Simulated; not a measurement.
Values are calculated unless marked as measured or tabulated.
Species: the manganese ion Mn+. Configuration: [Ar] 3d5 4s1. Level of theory: non-relativistic Kohn-Sham, BLYP, spin-polarised, spherical densities, point nucleus; open shells are filled with parallel spins first (a radial shooting solver on a logarithmic mesh with Libxc functionals).

Unscreened Slater integrals over Kohn-Sham orbitals (eV). They are taken over the spin-up orbitals. Empty in this configuration: 4p.

F0(4s,4s): 8.8673
F0(4s,3d): 11.096
G2(4s,3d): 1.4912
F0(4s,3p): 11.399
G1(4s,3p): 0.70682
F0(4s,3s): 11.449
G0(4s,3s): 0.50464
F0(4s,4p): 7.8582
G1(4s,4p): 5.0925
F0(3d,3d): 21.878
F2(3d,3d): 9.9384
F4(3d,3d): 6.1483
F0(3d,3p): 24.170
F2(3d,3p): 11.269
G1(3d,3p): 13.986
G3(3d,3p): 8.4238
F0(3d,3s): 24.699
G2(3d,3s): 10.552
F0(3d,4p): 9.2001
F2(3d,4p): 2.0717
G1(3d,4p): 0.96803
G3(3d,4p): 0.77740
F0(3p,3p): 27.161
F2(3p,3p): 13.574
F0(3p,3s): 27.816
G1(3p,3s): 18.429
F0(3p,4p): 9.3833
F2(3p,4p): 1.5885
G0(3p,4p): 0.39118
G2(3p,4p): 0.44495
F0(3s,3s): 28.531
F0(3s,4p): 9.4137
G1(3s,4p): 0.44983
F0(4p,4p): 7.1554
F2(4p,4p): 3.7578

Derived for the open shells (J is the average intra-shell exchange parameter used in DFT+U). 3d: Racah B = F2/49 - 5 F4/441 = 0.1331 eV, C = 35 F4/441 = 0.4880 eV, C/B = 3.67, F4/F2 = 0.619, J = (F2 + F4)/14 = 1.149 eV.

Cost: the calculation behind this took 0.13 s on one thread of Arm Neoverse V2. The host was shared, so the time is rough.
